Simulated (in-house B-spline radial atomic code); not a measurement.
Checks on a self-consistent run for Ra⁷⁺, [Ne] 3s1 3p6 3d10 4s2 4p6 4d10 4f14 5s2 5p6 5d10 6s2 6p2. Computed with a radial B-spline atomic code at the basis-set limit: Dirac-Hartree-Fock, average of configuration, Fermi nucleus of rms radius 5.7211 fm.

| orbital | q | ε (Eh) | <1/r> | <r²> | small-component weight |
| --- | --- | --- | --- | --- | --- |
| 1s1/2 | 2 | -3853.60578 | 113.395 | 0.000296318 | 0.11483 |
| 2s1/2 | 2 | -719.29920 | 28.4115 | 0.00439722 | 0.026842 |
| 2p1/2 | 2 | -692.15160 | 28.3444 | 0.00306021 | 0.026958 |
| 2p3/2 | 4 | -578.82023 | 21.649 | 0.00422515 | 0.023204 |
| 3s1/2 | 1 | -185.54844 | 10.4067 | 0.0284106 | 0.0091888 |
| 3p1/2 | 2 | -172.60730 | 10.3294 | 0.0255004 | 0.0091667 |
| 3p3/2 | 4 | -146.35430 | 8.56465 | 0.0316165 | 0.0080738 |
| 3d3/2 | 4 | -127.09286 | 8.45259 | 0.0238594 | 0.007937 |
| 3d5/2 | 6 | -121.67434 | 8.08115 | 0.02549 | 0.0076555 |
| 4s1/2 | 2 | -49.89165 | 4.4909 | 0.131384 | 0.0033316 |
| 4p1/2 | 2 | -44.41622 | 4.35977 | 0.131749 | 0.0031974 |
| 4p3/2 | 4 | -37.55115 | 3.77372 | 0.158711 | 0.0028106 |
| 4d3/2 | 4 | -28.61718 | 3.59006 | 0.159337 | 0.0026017 |
| 4d5/2 | 6 | -27.32027 | 3.45993 | 0.168192 | 0.0024972 |
| 4f5/2 | 6 | -15.53551 | 3.18347 | 0.164607 | 0.0021586 |
| 4f7/2 | 8 | -15.20445 | 3.13408 | 0.169152 | 0.0021153 |
| 5s1/2 | 2 | -13.46075 | 1.9358 | 0.587939 | 0.00098811 |
| 5p1/2 | 2 | -11.27954 | 1.82365 | 0.645817 | 0.00089775 |
| 5p3/2 | 4 | -9.73309 | 1.6164 | 0.774419 | 0.00077412 |
| 5d3/2 | 4 | -6.38330 | 1.40884 | 0.986896 | 0.00061159 |
| 5d5/2 | 6 | -6.14930 | 1.3609 | 1.04424 | 0.00057995 |
| 6s1/2 | 2 | -4.31961 | 0.862642 | 2.61863 | 0.0002695 |
| 6p1/2 | 0.66667 | -3.68949 | 0.790007 | 3.07374 | 0.00023229 |
| 6p3/2 | 1.3333 | -3.36733 | 0.716132 | 3.60916 | 0.00020102 |

Electron-electron repulsion V_ee = 8640.6494 hartree.

Question: What total energy follows from the eigenvalues?

Answer: The eigenvalues count the repulsion twice, so E = Σqε - V_ee = -16198.482 - 8640.649 = -24839.131 hartree; the run printed -24839.131.

Question: Does the Dirac virial theorem hold?

Answer: For a point nucleus E = -2c²Σq·w, with w the small-component weight. Here Σq·w = 0.6609 and c = 137.0360, so the ratio E/(-2c²Σq·w) is 1.000690; the finite nucleus accounts for the departure from 1.

Question: What diamagnetic shielding (Lamb formula) and susceptibility (Langevin formula) do the radii give?

Answer: σ = (α²/3)Σq<1/r> = 717.601/(3·137.036²) = 12738 ppm, and χ = -0.79199×10⁻⁶·Σq<r²> = -26.54×10⁻⁶ cm³/mol with Σq<r²> = 33.512 bohr². Both are non-relativistic formulas without the paramagnetism of open shells; for so heavy an element the full relativistic shielding is larger by tens of per cent and can be twice as large.

Run time: the run behind this needed 1.6 s of wall time on one thread (processor not recorded).
